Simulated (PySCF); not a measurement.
This PySCF input asks for the NMR shieldings of `[BH3-][O+]1CCC[C@@H]1C(C)=S`, C$_{6}$H$_{13}$BOS; the geometry comes from GFN2-xTB.

```python
import basis_set_exchange as bse
import numpy as np
from pyscf import gto, dft
from pyscf.prop import nmr

atoms = """
B    -0.901548    2.049403    0.402945
O    -0.453263    0.473740    0.366215
C    -1.549901   -0.436561    0.452341
C    -1.080554   -1.691949   -0.268927
C    -0.276447   -1.086339   -1.415522
C     0.395512    0.111361   -0.732192
C     1.791881   -0.179345   -0.234925
C     2.124349    0.257420    1.140908
S     2.874534   -0.893067   -1.212358
H    -1.487578    2.150215    1.428670
H    -1.578220    2.231305   -0.562095
H     0.126597    2.646488    0.381058
H    -2.424777   -0.000062   -0.041694
H    -1.777548   -0.584257    1.509781
H    -0.433899   -2.291335    0.374166
H    -1.909624   -2.308583   -0.607353
H    -0.942028   -0.747058   -2.209147
H     0.460006   -1.767378   -1.838020
H     0.464478    0.969209   -1.413878
H     1.524843   -0.295816    1.865619
H     3.179079    0.101773    1.351132
H     1.863696    1.310222    1.262426
"""
names = dict.fromkeys(["B", "O", "C", "S", "H"], "pcSseg-1")
basis = {el: gto.basis.parse(bse.get_basis(n, elements=[el], fmt="nwchem")) for el, n in names.items()}
mol = gto.M(atom=atoms, basis=basis, charge=0, verbose=0)
mf = dft.RKS(mol, xc="PBE0")
mf.grids.level = 2
mf.grids.alignment = dft.numint.BLKSIZE   # the property module wants whole blocks of grid points
mf.conv_tol = 1e-9
mf.kernel()

calc = nmr.RKS(mf)   # GIAO
C = mf.mo_coeff
Co = C[:, mf.mo_occ > 0]
resp = mf.gen_response(singlet=True, hermi=2)
def vind(x):   # induced exchange potential for any number of trial vectors
    d = np.einsum("pi,xij,qj->xpq", C, 2 * x.reshape(-1, C.shape[1], Co.shape[1]), Co, optimize=True)
    return np.einsum("xpq,pi,qj->xij", resp(d - d.transpose(0, 2, 1)), C, Co, optimize=True).ravel()
mo1, _ = nmr.rhf.solve_mo1(calc, with_cphf=vind)
sigma = calc.kernel(mo1)
for i, s in enumerate(sigma):   # ppm
    w = np.linalg.eigvalsh((s + s.T) / 2)
    print("%2d %-2s iso %8.1f  s11 %8.1f  s22 %8.1f  s33 %8.1f" % (i, mol.atom_pure_symbol(i), w.mean(), *w))
```

**Question.** Give the expected output.

**Answer.** 
```
 0 B  iso    100.9  s11     75.1  s22     75.8  s33    151.8
 1 O  iso    273.2  s11    183.9  s22    302.2  s33    333.6
 2 C  iso    105.8  s11     55.7  s22     95.7  s33    165.9
 3 C  iso    157.8  s11    134.3  s22    166.9  s33    172.4
 4 C  iso    146.9  s11    109.9  s22    159.8  s33    170.9
 5 C  iso     82.9  s11     50.0  s22     77.6  s33    121.2
 6 C  iso    -92.5  s11   -257.7  s22   -150.1  s33    130.4
 7 C  iso    141.8  s11    113.1  s22    136.4  s33    175.9
 8 S  iso   -424.0  s11  -1607.7  s22   -318.1  s33    653.7
 9 H  iso     28.5  s11     25.0  s22     26.0  s33     34.3
10 H  iso     28.6  s11     25.2  s22     25.9  s33     34.7
11 H  iso     28.4  s11     24.5  s22     26.3  s33     34.4
12 H  iso     27.7  s11     22.7  s22     27.4  s33     33.0
13 H  iso     27.2  s11     22.9  s22     26.2  s33     32.5
14 H  iso     30.0  s11     26.8  s22     27.3  s33     35.8
15 H  iso     30.0  s11     25.6  s22     26.5  s33     37.9
16 H  iso     29.2  s11     25.6  s22     26.7  s33     35.3
17 H  iso     28.4  s11     22.9  s22     27.2  s33     35.2
18 H  iso     26.5  s11     22.8  s22     28.2  s33     28.7
19 H  iso     28.7  s11     24.6  s22     29.6  s33     31.7
20 H  iso     28.4  s11     24.3  s22     28.2  s33     32.6
21 H  iso     27.8  s11     23.1  s22     29.4  s33     30.9
```

These numbers come from an equivalent density-fitted implementation of the same equations, which agrees with the script to about 0.01 ppm for H and up to a few tenths of a ppm for heavy atoms, so last digits may differ.

Size and cost of the density-fitted run: 225 basis functions, 87 s wall time on 1 thread of an Arm Neoverse V1, shared host; peak memory 1.1 GiB.
